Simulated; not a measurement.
Consider the ligand exchange at a Ga–N bond: `CO/C=[N]/[GaH2]` + `NBO` → `OB[NH][GaH2]` + `COC=N`.

Isolated molecules relaxed with PBE0-D4/def2-TZVP; ΔE leaves out vibrations. CBS: MP2 limit from def2 TZ/QZ plus the TZ coupled-cluster correction, frozen cores. This one scheme is used for every species. DFT in def2-TZVPP. For Ga outer-core shells are correlated without core-valence functions, which leaves a few kJ/mol of doubt a bond. Scalar relativity is left out up to krypton. One conformer a species, not always the lowest. Close contacts that the SMILES don't draw, and that count in the energies: Ga···O 2.21 Å in `OB[NH][GaH2]`.

```
          species  r2SCAN-D4 energy (Eh)
`CO/C=[N]/[GaH2]`            -2134.59205
            `NBO`             -157.30868
   `OB[NH][GaH2]`            -2082.75194
          `COC=N`             -209.14750
```

Work out ΔE.

ΔE = (-2082.75194) + (-209.14750) − (-2134.59205) − (-157.30868) = 0.00129 Eh = +3.4 kJ/mol. CCSD(T)/CBS gives -2.3 kJ/mol.

Largest T1 diagnostic among the species: 0.015.

From PBE to PBE0 (25 % exact exchange), in def2-TZVPP and without D4, ΔE moves by −6.8 kJ/mol. Leaving LDA and LC-ωPBE aside and taking each functional with its dispersion term where it has one, the values, not all of them listed here, spread over 18.2 kJ/mol, from ωB97M-V to BLYP-D4. LDA lies −8.6 kJ/mol from PBE without D4.

Wall times of runs on species here (7 to 11 atoms): BLYP-D4/def2-TZVPP single point (4 runs), 1.4 to 3 s each; PBE0-D4/def2-TZVP vibrational analysis (4 runs), 62 s to 2.4 min each. They ran on 2 to 4 threads of various Arm Neoverse and Intel Xeon processors (where recorded). Some hosts were shared with other jobs. The program was a development build.
